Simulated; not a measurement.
The gradient vanishes at this geometry of GeH5 (point group C4v).

```xyz
6

Ge     0.0000     0.0000     0.0861
H      0.0000     0.0000     1.6147
H      1.5291     0.0000    -0.4252
H      0.0000     1.5291    -0.4252
H     -1.5291     0.0000    -0.4252
H      0.0000    -1.5291    -0.4252
```
Charge 0, spin multiplicity 2.

Minimum or saddle, according to Hartree-Fock/def2-TZVP, unrestricted?

Saddle of order 3, 757i, 757i, 450i cm⁻¹. Harmonic wavenumbers (cm⁻¹): 757i, 757i, 450i, 788, 906, 906, 1035, 1358, 1705, 1705, 1917, 2264. The lowest imaginary mode moves mainly H3, H5. Stepping along it and relaxing lowers the energy by 32.8 kcal/mol: it ends as separated GeH4 + H (closest contact H3···H6 5.1 Å), SMILES [GeH4].[H], and the point group is then Cs (very flat minimum (lowest mode 2 cm⁻¹; its symmetry is not resolved)). At the final point <S²> = 0.75. At the end point: Which piece holds the spin is not read from the run. At the end point: Distances between the pieces and their soft modes are only loosely converged.
